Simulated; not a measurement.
The numbers below are computed, except where a source is named.
Problem. Species: Md III. Configuration: [Rn] 5f13. Level of theory: scalar-relativistic Kohn-Sham, SOGGA, spin-unpolarised, spherical densities, finite nucleus; Fermi nuclear charge, rms radius 5.89 fm (estimated from 0.836 A^(1/3) + 0.57 fm) (a radial shooting solver on a logarithmic mesh with Libxc functionals). Some entries of the table are withheld. Estimate them.

orbital  occ.  eigenvalue (eV)  <r> (bohr)  <r^2> (bohr^2)
1s          2        -146178.7     0.01181             (1)
2s          2        -28375.54     0.04952        0.002932
2p          6        -22708.69     0.04751        0.002775
3s          2        -7380.321      0.1281             (2)
3p          6        -5839.897      0.1346             (3)
3d         10        -4690.591      0.1231         0.01770
4s          2        -1986.616      0.2749         0.08524
4p          6        -1485.397      0.3003          0.1024
4d         10              (4)      0.3103          0.1106
4f         14        -607.3888      0.2995          0.1041
5s          2        -468.3368      0.5560          0.3456
5p          6              (5)      0.6320          0.4484
5d         10        -156.2874      0.7295          0.6045
6s          2         -76.6997       1.229           1.689
6p          6         -40.1823       1.572           2.786
5f         13         -20.2563       1.077             (6)

Solution. 
(1) 1s <r^2> (bohr^2): 0.0001989
(2) 3s <r^2> (bohr^2): 0.01884
(3) 3p <r^2> (bohr^2): 0.02106
(4) 4d eigenvalue (eV): -1047.518
(5) 5p eigenvalue (eV): -306.9198
(6) 5f <r^2> (bohr^2): 1.433

Time and hardware: the calculation behind this took 0.24 s of wall time on one thread (processor not recorded).
